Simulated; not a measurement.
The californium ion Cf4+, 94 electrons, occupied as [Hg] 5f8 6p5 6f1 (not the ground configuration). All-electron calculation, scalar-relativistic Kohn-Sham, r2SCAN, spin-unpolarised, spherical densities, finite nucleus; meta-GGA in the generalised Kohn-Sham scheme; Fermi nuclear charge, rms radius 5.84 fm (estimated from 0.836 A^(1/3) + 0.57 fm). Program: a radial shooting solver on a logarithmic mesh with Libxc functionals.

Local quantities along the radius. ELF = 1/(1 + alpha^2) is the electron localisation function; alpha = (tau - tau_W)/tau_unif compares the Pauli kinetic energy density with that of the uniform gas. tau is taken from the large components.

```
   r/bohr * ELF (the largest magnitude, 1, reaches the edge; | marks zero)
0.0005988 |                                                      *
0.0008246 |                                                      *
 0.001136 |                                                      *
 0.001564 |                                                      *
 0.002154 |                                                      *
 0.002966 |                                                      *
 0.004084 |                                                      *
 0.005624 |                                                     *
 0.007684 |                                                  *
  0.01058 |                                      *
  0.01457 |                     *
  0.02007 |                   *
  0.02764 |                                 *
  0.03806 |                                        *
  0.05241 |                             *
  0.07218 |                   *
   0.0994 |                                  *
   0.1369 |                                 *
   0.1885 |                *
   0.2596 |                                    *
   0.3575 |                               *
   0.4923 |                *
    0.678 |                                  *
   0.9337 |                         *
    1.276 |                         *
    1.757 |                         *
    2.419 |  *
    3.331 *
    4.588 *
    6.318 *
      8.7 *
```

On this mesh the ELF has minima near r = 0.017, 0.072, 0.19, 0.49, 1.1 bohr, which separate the shells, and maxima near 0.038 (0.75), 0.12 (0.70), 0.30 (0.71), 0.68 (0.64), 1.5 (0.51).

Timing: the run behind this took 0.22 s on one thread of Arm Neoverse N1. The host was shared, so the time is rough.
